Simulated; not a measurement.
Calculated with an electronic-structure code (gas phase, PBE0-D4/def2-TZVP geometries, no zero-point term in ΔE). CCSD(T)/CBS adds triple-zeta CCSD(T) − MP2 to the extrapolated MP2 energy (def2 sets, frozen cores). DFT in def2-TZVPP. Each species was taken in one conformer, which may not be the lowest.

Reaction (ligand exchange at a B–C bond): `BC1BNC1` + `[BH2][AlH][OH]` → `B[O][AlH][BH2]` + `B1CCN1`

| level | ΔE (kcal/mol) |
| --- | --- |
| LDA (SPW92) | -24.4 |
| BHLYP-D4 | -29.3 |
| BLYP | -28.5 |
| r2SCAN0 | -26.6 |
| CCSD/def2-SVP | -31.1 |
| CCSD/def2-TZVPP | -27.3 |
| HF/def2-QZVPP | -32.6 |
| SCS-MP2/def2-QZVPP | -26.9 |

What does CCSD(T)/CBS give? (Estimate.)

The calculation gave: -26.0 kcal/mol. The listed levels differ from it by 1.6, -3.3, -2.5, -0.6, -5.1, -1.3, -6.6, -0.9 kcal/mol.

Largest T1 diagnostic among the species: 0.014.

Leaving LDA and LC-ωPBE aside and taking each functional with its dispersion term where it has one, the values, not all of them listed here, spread over 5.4 kcal/mol, from BHLYP-D4 to revPBE-D4. LDA lies +0.7 kcal/mol from PBE without D4. From BLYP to BHLYP (50 % exact exchange), in def2-TZVPP and without D4, ΔE moves by −1.5 kcal/mol. The D4 term adds +1.0 kcal/mol with B3LYP and +0.5 kcal/mol with PBE0; it sums over pairs of atoms, weighted by their polarisabilities, and B3LYP, whose exchange is more repulsive, gets the larger term.

B3LYP here is the variant with VWN-RPA as its local correlation; programs differ in this.

CCSD(T)/CBS has its own doubt, a few kJ/mol and more with outer-core shells, so smaller differences from it don't rank the levels.

Wall times of runs on species here (7 to 12 atoms): revPBE-D4/def2-TZVPP single point (4 runs), 1.4 to 1.9 s each; CCSD(T)/def2-SVP single point (4 runs), 0.9 to 4.4 s each; MP2/def2-QZVPP single point (4 runs), 9 to 22 s each; PBE0-D4/def2-TZVP vibrational analysis (4 runs), 46 s to 2.2 min each. They ran on 2 to 4 threads of various AMD EPYC and Arm Neoverse processors. The hosts were shared, and the program was a development build.
